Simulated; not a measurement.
Yb+, 69 electrons, occupied as [Xe] 4f14 6p1 (not the ground configuration). All-electron calculation, scalar-relativistic Kohn-Sham, TASK exchange with Perdew-Wang LDA correlation, spin-polarised, spherical densities, finite nucleus; open shells are filled with parallel spins first (spin-orbit coupling, left out, can overturn this in heavy ions); meta-GGA in the generalised Kohn-Sham scheme; Fermi nuclear charge, rms radius 5.3108 fm. Program: a radial shooting solver on a logarithmic mesh with Libxc functionals.

Normalised radial functions P(r) = r R(r), r in bohr:

```
   r/bohr * 5s up, o 5p up, + 6p up (the largest magnitude, 1.06, reaches the edge; | marks zero, & curves that meet)
0.0008447                             &*
0.0009912                             &*
 0.001154                             & *
 0.001354                             & *
 0.001589                             & *
 0.001865                             & *
 0.002171                             & *
 0.002548                             &  *
  0.00299                             &  *
 0.003508                             &  *
 0.004117                             &   *
 0.004793                             &   *
 0.005625                             +o  *
 0.006601                             +o  *
 0.007746                             +o  *
 0.009018                             +o  *
  0.01058                             + o *
  0.01242                             + o *
  0.01457                             |+o*
   0.0171                             |+*o
  0.01991                             |&  o
  0.02336                             *+  o
  0.02742                            *|+   o
  0.03217                          *  |+   o
  0.03746                        *    |+    o
  0.04396                       *     |+    o
  0.05158                      *      |+   o
  0.06053                      *      |+  o
  0.07104                        *    |+ o
   0.0827                          *  &
  0.09705                           o +*
   0.1139                        o   +|    *
   0.1336                      o    + |       *
   0.1556                     o     + |         *
   0.1826                      o    + |        *
   0.2143                         o  +|    *
   0.2514                            *+o
   0.2951                     *       |+    o
   0.3435                *            | +       o
   0.4031               *             |  +        o
    0.473                  *          | +        o
   0.5551                          *  |+    o
   0.6462                           o+|      *
   0.7584                   o       + |                *
     0.89           o             +   |                       *
    1.044      o                  +   |                          *
    1.226     o                   +   |                         *
    1.427      o                   +  |                     *
    1.674         o                  +|               *
    1.965              o              | +        *
    2.306                   o         |   + *
    2.684                       o     |  *   +
     3.15                          o  |*        +
    3.697                            o*           +
    4.338                            o*            +
    5.091                             &            +
    5.926                             &          +
    6.955                             &       +
    8.161                             &   +
    9.578                             & +
    11.15                             &+
    13.08                             &
    15.35                             &
```

5s up: eigenvalue -66.775 eV, 4 radial nodes at r = 0.0236, 0.0939, 0.245, 0.580 bohr, <r> = 1.21 bohr, 90 % of the charge inside 1.76 bohr. 5p up: eigenvalue -37.799 eV, 3 radial nodes at r = 0.0847, 0.247, 0.624 bohr, <r> = 1.42 bohr, 90 % of the charge inside 2.09 bohr. 6p up: eigenvalue -6.335 eV, 4 radial nodes at r = 0.0846, 0.247, 0.612, 1.78 bohr, <r> = 4.92 bohr, 90 % of the charge inside 6.93 bohr.

Time and hardware: the run behind this needed 0.49 s (wall time) on one thread (processor not recorded).
